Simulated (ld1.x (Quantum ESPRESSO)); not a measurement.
LDA (PZ) PAW dataset for Ag, fully relativistic all-electron reference.

ld1.x (Quantum ESPRESSO) 7.5 input, shortened:

```
&input
   title='Ag', zed=47., rel=2, dft='PZ', iswitch=3,
   config='[Kr] 4d10 5s1 5p0', rel_dist='average'
 /
 &inputp
   pseudotype=3, lpaw=.true., tm=.true., lloc=-1, rcloc=1.70,
   nlcc=.false.,
   which_augfun='BESSEL', rmatch_augfun=0.85
 /
6
5S  1  0   1.00   0.00  2.05  2.45  0.0
5S  1  0   0.00   1.90  2.05  2.45  0.0
4P  2  1   6.00   0.00  1.45  1.75  0.0
5P  3  1   0.00   0.00  1.45  1.75  0.0
4D  3  2  10.00   0.00  1.15  1.40  0.0
4D  3  2   0.00   0.75  1.15  1.40  0.0
 &test
   configts(1)='4p6 4d10 5s1 5p0'
 /
```

Open shells are filled in proportion to 2j + 1 (rel_dist='average').

All-electron outer shells of the reference configuration (LDA (PZ), scalar-relativistic, ld1.x):

```
shell  level (eV)  outermost node (bohr)  outermost maximum (bohr)
   3d     -358.91                      –                      0.27
   4s      -95.08                   0.44                      0.82
   4p      -58.67                   0.44                      0.87
   4d       -7.66                   0.43                      1.04
   5s       -4.72                   1.11                      2.49
   5p       -0.85                   1.25                      3.67
```

What the tests gave:

* Largest excitation error: +13 meV (all-electron minus pseudo) for 4p6 4d10 5s0 5p1, out of 7 test configurations

The ghost test of this file was not conclusive.

Generation and tests took about 4.5 s on one core of a shared server CPU.
